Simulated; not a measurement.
Someone proposes this structure and relaxes it. GaH2, start shape: bent 90.

```xyz
3

Ga     0.0000     0.0000    -0.7551
H      1.1327     0.0000     0.3776
H     -1.1327     0.0000     0.3776
```
Charge 0, spin multiplicity 2.

Q: Does this structure survive relaxation with PBE-D3(BJ)/def2-TZVP, unrestricted as run, and what comes out?

A: After 5 energy evaluations the energy has fallen by 8.83 kcal/mol and the intended bonds are there, in a shape that is bent, 120°. The end point (C2v): minimum.

Final geometry:
```xyz
3

Ga     0.0000     0.0000    -0.5339
H      1.3946     0.0000     0.2670
H     -1.3946     0.0000     0.2670
```

At the end point <S²> = 0.75. Bonds are judged by distance (1.2 times the sum of covalent radii, 1.32 for bridging hydrogen, 1.5 where pieces are held stiffly; atoms across a flat four-ring of two O, N, S or halogen bridges, and doubly bridged s-block atoms, are not joined).
